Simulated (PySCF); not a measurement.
Isomers of C6H7NS, one GFN2-xTB conformer each. Single-point energies are computed at PBE0/pcSseg-1 (PySCF, gas phase, no added dispersion term), electronic only.

```
          SMILES  GFN2-xTB relative energy (kcal/mol)
   C/N=C/c1cccs1                                 15.7
  N#CC1(S)CC=CC1                                 29.7
      CSc1ccncc1                                  4.0
N#C[C@H]1C=CSCC1                                 26.9
    Nc1ccc(S)cc1                                  0.0
```

Conformers: `[CH3:1]/[N:2]=[CH:3]/[c:4]1[cH:5][cH:6][cH:7][s:8]1` with N2–C3–C4–C5 179°; `[N:1]#[C:2][C:3]1([SH:4])[CH2:5][CH:6]=[CH:7][CH2:8]1` with C2–C3–S4–H -50°; `[CH3:1][S:2][c:3]1[cH:4][cH:5][n:6][cH:7][cH:8]1` with C1–S2–C3–C4 179°; `[N:1]#[C:2][C@H:3]1[CH:4]=[CH:5][S:6][CH2:7][CH2:8]1` with C2–C3–C4–C5 102°, C4–C5–S6–C7 -9°, C5–S6–C7–C8 41°, S6–C7–C8–C3 -68°; `[NH2:1][c:2]1[cH:3][cH:4][c:5]([SH:6])[cH:7][cH:8]1` with C4–C5–S6–H 1°.

Q: What does PBE0/pcSseg-1 give for the same structures?

A: 
```json
{"SMILES": "Nc1ccc(S)cc1", "PBE0/pcSseg-1 E (Eh)": "-685.26237", "PBE0/pcSseg-1 (kcal/mol)": "0.0", "GFN2-xTB (kcal/mol)": "0.0", "point group": "near Cs"}
{"SMILES": "CSc1ccncc1", "PBE0/pcSseg-1 E (Eh)": "-685.25292", "PBE0/pcSseg-1 (kcal/mol)": "5.9", "GFN2-xTB (kcal/mol)": "4.0", "point group": "Cs"}
{"SMILES": "C/N=C/c1cccs1", "PBE0/pcSseg-1 E (Eh)": "-685.23226", "PBE0/pcSseg-1 (kcal/mol)": "18.9", "GFN2-xTB (kcal/mol)": "15.7", "point group": "Cs"}
{"SMILES": "N#C[C@H]1C=CSCC1", "PBE0/pcSseg-1 E (Eh)": "-685.22650", "PBE0/pcSseg-1 (kcal/mol)": "22.5", "GFN2-xTB (kcal/mol)": "26.9", "point group": "C1"}
{"SMILES": "N#CC1(S)CC=CC1", "PBE0/pcSseg-1 E (Eh)": "-685.21459", "PBE0/pcSseg-1 (kcal/mol)": "30.0", "GFN2-xTB (kcal/mol)": "29.7", "point group": "–"}
```

Both levels put the same isomer lowest; measured from each level's own lowest isomer, the values differ by up to 4.4 kcal/mol (N#C[C@H]1C=CSCC1: 26.9 against 22.5). As drawn, the lowest has an aromatic ring and an N–H bond, which the highest lacks; the highest has a C≡N group and a C=C bond outside aromatic rings, which the lowest lacks.

Q: Which frontier levels, dipoles and rotational constants go with these structures?

A: 
```tsv
SMILES	HOMO (eV, PBE0/pcSseg-1)	LUMO (eV)	dipole (D)	A, B, C (MHz)
Nc1ccc(S)cc1	-5.49	-0.23	2.89	5565, 994.3, 844.0
CSc1ccncc1	-6.66	-0.70	2.89	4451, 1172, 933.3
C/N=C/c1cccs1	-6.62	-1.39	1.63	4940, 1062, 878.6
N#C[C@H]1C=CSCC1	-6.56	-0.40	3.41	3130, 1364, 1206
N#CC1(S)CC=CC1	-7.44	-0.54	3.44	2371, 1575, 1254
```

Q: As an exercise, what shares would exp(−E/RT) give at 2000 K from these electronic energies alone (no entropy, no degeneracies)?

A: RT = 3.974 kcal/mol: Nc1ccc(S)cc1 80.8 %, CSc1ccncc1 18.2 %, C/N=C/c1cccs1 0.7 %, N#C[C@H]1C=CSCC1 0.3 %, N#CC1(S)CC=CC1 under 0.1 %.

Timing: 5 timed runs behind this (PBE0/pcSseg-1 NMR shielding; inputs of 15 atoms) took 22 to 90 s of wall time each (median 40 s), on one thread (processor not recorded).
